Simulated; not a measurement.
Gas-phase electronic energies from the program, PBE0-D4/def2-TZVP geometries. CCSD(T)/CBS is the MP2 limit (def2-TZVPP, def2-QZVPP) plus CCSD(T) − MP2 in def2-TZVPP, frozen cores. Functionals use def2-TZVPP. B3LYP here is the variant with VWN-RPA as its local correlation; programs differ in this. Elements past krypton have def2 core potentials. For Mo outer-core shells are correlated without core-valence functions, which leaves a few kJ/mol of doubt a bond. Each species was taken in one conformer, which may not be the lowest.

Consider the redistribution: `ClB1CC1Cl` + `[O]=[Mo](=[O])([OH])[F]` → `OB1CC1Cl` + `[O]=[Mo](=[O])([F])[Cl]`.

```
                  species  B3LYP energy (Eh)
              `ClB1CC1Cl`        -1023.35286
`[O]=[Mo](=[O])([OH])[F]`         -394.68960
               `OB1CC1Cl`         -639.00155
`[O]=[Mo](=[O])([F])[Cl]`         -779.06755
```

**Question.** Work out ΔE.

**Answer.** ΔE = (-639.00155) + (-779.06755) − (-1023.35286) − (-394.68960) = -0.02664 Eh = -69.9 kJ/mol. CCSD(T)/CBS gives -72.6 kJ/mol.

Largest T1 diagnostic among the species: 0.025, so the coupled-cluster value is less sure than usual.

Leaving LDA and LC-ωPBE aside and taking each functional with its dispersion term where it has one, the values, not all of them listed here, spread over 10.9 kJ/mol, from PBE-QIDH to revPBE-D4. From BLYP to BHLYP (50 % exact exchange), in def2-TZVPP and without D4, ΔE moves by −3.8 kJ/mol.

Wall times of runs on species here (5 to 9 atoms): revPBE-D4/def2-TZVPP single point (4 runs), 1.7 to 3 s each; CCSD(T)/def2-TZVPP single point (4 runs), 91 s to 3.4 min each. They ran on 2 to 4 threads of various AMD EPYC and Arm Neoverse processors. The hosts were shared, so the times are rough. The program was a development build.
